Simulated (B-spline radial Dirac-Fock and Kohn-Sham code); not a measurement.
## Scattering functions of Mn⁺

System: manganese as Mn⁺ in the configuration [Ar] 3d5 4p1 (an excited configuration).

Model: relativistic Hartree-Fock (Dirac-Fock) wave functions, averaged over the configuration. Program: a radial B-spline solver. f₀ is the Fourier transform of the spherical electron density, S the Waller-Hartree incoherent function, and s = sin θ/λ.

```tsv
s (Å⁻¹)	f₀	S
0	24.000	0.000
0.08	22.724	1.598
0.09	22.445	1.875
0.11	21.858	2.419
0.13	21.249	2.954
0.16	20.315	3.766
0.2	19.050	4.868
0.24	17.772	5.955
0.29	16.193	7.243
0.35	14.402	8.664
0.42	12.555	10.149
0.51	10.644	11.801
0.62	8.976	13.455
0.75	7.714	14.959
0.91	6.759	16.316
1.1	5.963	17.519
1.33	5.104	18.673
1.61	4.107	19.792
1.95	3.087	20.793
2.36	2.240	21.592
2.85	1.673	22.185
3.45	1.338	22.650
4.18	1.127	23.045
```

f₀ starts at the number of electrons, 24, and has fallen to half at s ≈ 0.45 Å⁻¹. The sum of ⟨r²⟩ over the electrons is 32.04 bohr².

Values without a named source are computed, but for edge energies of neutral atoms, which are taken from tables.
